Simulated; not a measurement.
The numbers below are computed, except where a source is named.
Rg, configuration [Rn] 5f14 6d10 7s1 (a chosen configuration; the ground configuration is not known). Level of theory: Dirac Kohn-Sham, PBEsol, spin-unpolarised, spherical densities, finite nucleus; Fermi nuclear charge, rms radius 6.05 fm (estimated from 0.836 A^(1/3) + 0.57 fm) (a radial shooting solver on a logarithmic mesh with Libxc functionals).

Unscreened Slater integrals over Kohn-Sham orbitals (hartree). Large and small components are both included.

F0(6d5/2,6d5/2): 0.46938
F2(6d5/2,6d5/2): 0.24198
F4(6d5/2,6d5/2): 0.15939
F0(6d5/2,6d3/2): 0.49109
F2(6d5/2,6d3/2): 0.25333
G2(6d5/2,6d3/2): 0.25173
G4(6d5/2,6d3/2): 0.16650
F0(6d5/2,7s1/2): 0.39241
G2(6d5/2,7s1/2): 0.14959
F0(6d5/2,6p3/2): 0.55302
F2(6d5/2,6p3/2): 0.26382
G1(6d5/2,6p3/2): 0.29791
G3(6d5/2,6p3/2): 0.18593
F0(6d3/2,6d3/2): 0.51609
F2(6d3/2,6d3/2): 0.26914
F0(6d3/2,7s1/2): 0.40354
G2(6d3/2,7s1/2): 0.13303
F0(6d3/2,6p3/2): 0.58981
F2(6d3/2,6p3/2): 0.29519
G1(6d3/2,6p3/2): 0.35262
G3(6d3/2,6p3/2): 0.21992
F0(7s1/2,7s1/2): 0.35177
F0(7s1/2,6p3/2): 0.43061
G1(7s1/2,6p3/2): 0.059542
F0(6p3/2,6p3/2): 0.71050
F2(6p3/2,6p3/2): 0.38842

The run behind this took 0.28 s of wall time on one thread (processor not recorded).
